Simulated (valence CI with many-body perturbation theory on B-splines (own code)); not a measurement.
**Ac XXXIX: calculated level list**

Calculated by valence CI with perturbative core correlation (CI+MBPT): five valence electrons over a frozen Dirac-Fock core [Kr] 4d10, radial functions for each j: 7 s, 7 p, 7 d, 7 f, 4 g, 2 h, with the one-electron correlation potential Σ1, the two-electron term Σ2, the three-electron term Σ3, Breit, model QED; selected CI, second order for the rest, scaled by the run's own slope (own B-spline code, finite nucleus).

No measured spectrum was set against this ion. As an estimate, large intervals hold to a few tenths of a per cent, small ones and those within an open d or f shell to about a per cent. Among the levels kept, up to 950 cm⁻¹ of a level comes from second order outside the variational space, and about a tenth of that is noise between levels of different J, which matters for small intervals. Only levels of the ground parity were solved; by the run's estimate the other parity begins above the list, which can be wrong where configurations are misplaced.

Levels 91 to 135 of 194, with energies above the lowest level, (4f5/2^5) J=5/2. "Leading %" is the weight of the configuration and term that name the level; weights of strongly mixed levels are sums over their largest components and can fall short. In the jj column 3d3/2^4 stands for four electrons in 3d with j = 3/2.

```
No.  Configuration  Term     J  E (cm⁻¹)  Leading %              Leading jj      g  Second component
 91            4f5   2F°   7/2    326250         43  4f5/2^2 4f7/2^3 (83 %)  1.116      26 % 4f5 4F°
 92            4f5   2I°  11/2    327890         31  4f5/2^3 4f7/2^2 (53 %)  1.059      30 % 4f5 4H°
 93            4f5   4I°  13/2    328970         24  4f5/2^2 4f7/2^3 (72 %)  1.062      23 % 4f5 4K°
 94            4f5   4H°   9/2    330990         44  4f5/2^3 4f7/2^2 (74 %)  1.062      16 % 4f5 2G°
 95            4f5   2H°  11/2    335370         42  4f5/2^2 4f7/2^3 (71 %)  1.053      25 % 4f5 2I°
 96            4f5   4F°   5/2    336130         26  4f5/2^2 4f7/2^3 (57 %)  1.040      24 % 4f5 2D°
 97            4f5   2L°  17/2    337260         92  4f5/2^2 4f7/2^3 (86 %)  1.051                  
 98            4f5   4D°   1/2    339360         63  4f5/2^3 4f7/2^2 (49 %)  0.684      23 % 4f5 4P°
 99            4f5   2F°   5/2    341340         30  4f5/2^2 4f7/2^3 (60 %)  1.044      21 % 4f5 2D°
100            4f5   4I°   9/2    342250         33  4f5/2^2 4f7/2^3 (49 %)  0.976      24 % 4f5 2H°
101            4f5   4I°  15/2    342620         24    4f5/2 4f7/2^4 (52 %)  1.096      19 % 4f5 4K°
102            4f5   2I°  13/2    345060         51  4f5/2^2 4f7/2^3 (60 %)  1.076      17 % 4f5 4H°
103            4f5   4D°   3/2    346830         24  4f5/2^2 4f7/2^3 (56 %)  1.076      24 % 4f5 4F°
104            4f5   4F°   7/2    346830         25  4f5/2^3 4f7/2^2 (55 %)  1.150      24 % 4f5 2F°
105            4f5   2I°  11/2    348320         41  4f5/2^2 4f7/2^3 (65 %)  1.051      21 % 4f5 4G°
106            4f5   2F°   5/2    350780         24  4f5/2^2 4f7/2^3 (59 %)  1.148      20 % 4f5 4P°
107            4f5   2H°   9/2    352470         44  4f5/2^2 4f7/2^3 (80 %)  0.982      26 % 4f5 4H°
108            4f5   2K°  13/2    352540         30    4f5/2 4f7/2^4 (65 %)  1.044      30 % 4f5 4I°
109            4f5   2G°   7/2    359600         22  4f5/2^2 4f7/2^3 (50 %)  1.092      21 % 4f5 2F°
110            4f5   4G°   7/2    360910         25  4f5/2^2 4f7/2^3 (69 %)  1.084      23 % 4f5 4F°
111            4f5   2I°  11/2    362780         28  4f5/2^2 4f7/2^3 (54 %)  1.045      22 % 4f5 4G°
112            4f5   2K°  15/2    363260         66  4f5/2^2 4f7/2^3 (69 %)  1.057      17 % 4f5 2L°
113            4f5   2H°   9/2    363380         33  4f5/2^3 4f7/2^2 (58 %)  1.045      31 % 4f5 2G°
114            4f5   4P°   1/2    363430         35  4f5/2^2 4f7/2^3 (50 %)  1.131      35 % 4f5 2P°
115            4f5   2M°  17/2    364910         29    4f5/2 4f7/2^4 (56 %)  1.054      28 % 4f5 4K°
116            4f5   4H°  13/2    368870         31  4f5/2^2 4f7/2^3 (74 %)  1.071      24 % 4f5 2K°
117            4f5   2D°   3/2    373310         40  4f5/2^2 4f7/2^3 (65 %)  0.981      18 % 4f5 4F°
118            4f5   2G°   9/2    374470         22    4f5/2 4f7/2^4 (51 %)  1.080      20 % 4f5 2H°
119            4f5   4F°   7/2    375670         22    4f5/2 4f7/2^4 (54 %)  1.019      18 % 4f5 4H°
120            4f5   2F°   7/2    377410         28  4f5/2^2 4f7/2^3 (40 %)  1.053      21 % 4f5 4G°
121            4f5   4K°  17/2    377670         49  4f5/2^2 4f7/2^3 (55 %)  1.073      33 % 4f5 2M°
122            4f5   4F°   5/2    379300         27    4f5/2 4f7/2^4 (55 %)  1.176      16 % 4f5 4P°
123            4f5   2M°  19/2    380360         50    4f5/2 4f7/2^4 (95 %)  1.066      30 % 4f5 4L°
124            4f5   2N°  21/2    383310         54    4f5/2 4f7/2^4 (94 %)  1.039      25 % 4f5 2O°
125            4f5   2I°  13/2    384300         42  4f5/2^2 4f7/2^3 (76 %)  1.031      40 % 4f5 2K°
126            4f5   4G°   9/2    385010         33  4f5/2^2 4f7/2^3 (66 %)  1.087      28 % 4f5 2G°
127            4f5   2P°   1/2    387140         56  4f5/2^2 4f7/2^3 (50 %)  0.689      30 % 4f5 4D°
128            4f5   2H°  11/2    387290         36    4f5/2 4f7/2^4 (46 %)  1.091      30 % 4f5 4H°
129            4f5   2M°  19/2    387360         98  4f5/2^2 4f7/2^3 (94 %)  1.046                  
130            4f5   2K°  15/2    391430         72  4f5/2^2 4f7/2^3 (71 %)  1.076      16 % 4f5 4K°
131            4f5   2F°   5/2    391470         38    4f5/2 4f7/2^4 (44 %)  1.078      24 % 4f5 4D°
132            4f5   2H°  11/2    393970         40  4f5/2^2 4f7/2^3 (72 %)  1.052      21 % 4f5 2I°
133            4f5   4D°   3/2    394280         44  4f5/2^2 4f7/2^3 (89 %)  0.865      44 % 4f5 4F°
134            4f5   4F°   9/2    395380         44  4f5/2^2 4f7/2^3 (75 %)  1.134      22 % 4f5 4H°
135            4f5   2F°   5/2    399450         40  4f5/2^2 4f7/2^3 (52 %)  0.993      19 % 4f5 4F°
```

Where two levels of one J and parity lie close, their mixing, g and order are uncertain.

The run behind this took 5.4 min of wall time on one thread of Intel Xeon at 2.3 GHz. The host was shared with other jobs.
